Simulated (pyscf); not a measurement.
HO–In(SiH₃)–Cl (SMILES [OH][In]([SiH3])[Cl]) → Cl–In (SMILES [Cl][In]) [singlet] + HO–SiH₃ (SMILES O[SiH3]), a 1,1-elimination (singlet surface; In–O, In–Si broken, O–Si formed). Optimised with ωB97X-D3(BJ)/def2-SVP in PySCF. Energies in kcal/mol from the reactant's lowest structure found, which keeps one soft imaginary mode (26i cm⁻¹) and so is not quite a minimum.

Small-basis levels: PySCF, no dispersion term, spherical d functions. 

Quick MP2/6-31G*+LANL2DZ single points give ΔE‡ = 24.3 kcal/mol and ΔE = -14.4 kcal/mol. What does ωB97M-D3(BJ)/def2-TZVP give, and how far is the quick result from it?

ωB97M-D3(BJ)/def2-TZVP gives ΔE‡ = 18.4 kcal/mol and ΔE = -23.7 kcal/mol. MP2/6-31G*+LANL2DZ lies 5.9 kcal/mol over it in the barrier and 9.3 kcal/mol over it in the reaction energy, so on this step it does not hold to within 3.0 kcal/mol. ωB97M-D3(BJ)/def2-TZVP has limits of its own. On the product side the descent ends in a bound adduct, 11.8 kcal/mol under the separated species and 47.4 kcal/mol under the saddle at ωB97X-D3(BJ)/def2-TZVP. At ωB97X-D3(BJ)/def2-TZVP the barrier from the zero used here is 20.7 kcal/mol. This is the saddle that the search found; another between the same sides may lie lower. In the def2 sets elements past Kr carry core potentials, without spin-orbit coupling.
